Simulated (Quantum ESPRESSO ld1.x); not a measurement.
Fm+, configuration [Hg] 5f12 6p5.75 7s1.25 (fractional occupations, a model configuration). All-electron calculation, Dirac Kohn-Sham, relativistic LDA (MacDonald-Vosko exchange, VWN5 correlation), spin-unpolarised, spherical densities, point nucleus; open shells are shared between the two j in proportion to 2j + 1. Program: ld1.x of Quantum ESPRESSO 7.5.

Normalised radial functions P(r) = r R(r) (large component), r in bohr:

```
   r/bohr * 5d5/2, o 6s1/2, + 7s1/2 (the largest magnitude, 1.31, reaches the edge; | marks zero, & curves that meet)
   0.0013                             *+o
 0.002085                             *+ o
 0.003369                             *+ o
 0.005401                             *+ o
 0.008728                             *+o
  0.01399                             &*
  0.02261                          o +| *
  0.03626                         o  +|    *
  0.05859                             +o        *
  0.09393                             | +   o   *
   0.1518                           &+|
   0.2434             *       o    +  |
   0.3933                             | *+     o
   0.6305                             |+ o                       *
    1.019        o              +     |                 *
    1.634              o              | + *
     2.64                          o  *           +
    4.233                             &         +
     6.84                             & +
    10.97                             &
```

5d5/2: eigenvalue -137.90 eV, 2 radial nodes at r = 0.142, 0.380 bohr, <r> = 0.757 bohr, 90 % of the charge inside 1.10 bohr. 6s1/2: eigenvalue -67.507 eV, 5 radial nodes at r = 0.0132, 0.0554, 0.143, 0.312, 0.665 bohr, <r> = 1.26 bohr, 90 % of the charge inside 1.79 bohr. 7s1/2: eigenvalue -10.226 eV, 6 radial nodes at r = 0.0132, 0.0554, 0.143, 0.310, 0.648, 1.50 bohr, <r> = 3.42 bohr, 90 % of the charge inside 4.95 bohr.

The calculation behind this needed 1.1 s of wall time on one thread (processor not recorded).
